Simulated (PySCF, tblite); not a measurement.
Isomers of C5H6ClFS, one GFN2-xTB conformer each. Single-point energies are computed at PBE0/pcSseg-1 (PySCF, gas phase, no added dispersion term), electronic only.

Question: Rank them by PBE0/pcSseg-1 energy, lowest first (kcal/mol).
A. `[F:1][C@@H:2]1[CH2:3][C:4](=[S:5])[C@@H:6]([Cl:7])[CH2:8]1` with F1–C2–C3–C4 -141°, C2–C3–C4–S5 179°, C3–C4–C6–Cl7 -95°, C4–C6–C8–C2 -33°
B. `[CH2:1]=[CH:2][C@@:3]([F:4])([Cl:5])[C:6]([CH3:7])=[S:8]` with C1–C2–C3–F4 -7°, C2–C3–C6–C7 154°

Answer: A (0.0), B (21.2).

As drawn, the higher has a C=C bond outside aromatic rings, which the lower lacks. GFN2-xTB itself gives, in the same order: 0.0, 30.4. Both levels put the same isomer lowest.

Question: Which frontier levels, dipoles and rotational constants go with these structures?

Answer: 
| SMILES | HOMO (eV, PBE0/pcSseg-1) | LUMO (eV) | dipole (D) | A, B, C (MHz) |
| --- | --- | --- | --- | --- |
| F[C@@H]1CC(=S)[C@@H](Cl)C1 | -6.82 | -2.78 | 1.43 | 1768, 1175, 794.5 |
| C=C[C@@](F)(Cl)C(C)=S | -6.93 | -2.81 | 1.35 | 1690, 1187, 1039 |

Question: What happens when harmonic zero-point energies from GFN2-xTB frequencies are added?

Answer: 
```
                    SMILES  ZPE (kcal/mol)  electronic (kcal/mol)  with ZPE (kcal/mol)
F[C@@H]1CC(=S)[C@@H](Cl)C1            62.2                    0.0                  0.0
     C=C[C@@](F)(Cl)C(C)=S            59.4                   21.2                 18.5
```

The zero-point energies span 2.8 kcal/mol. The order is unchanged.

Wall times with 14 atoms in the input: PBE0/pcSseg-1 NMR shielding in PySCF (2 runs), 45 to 55 s each. They ran on one thread of Intel Xeon at 2.7 GHz. Each time covers all that its run computed. The hosts were shared, so the times are rough.
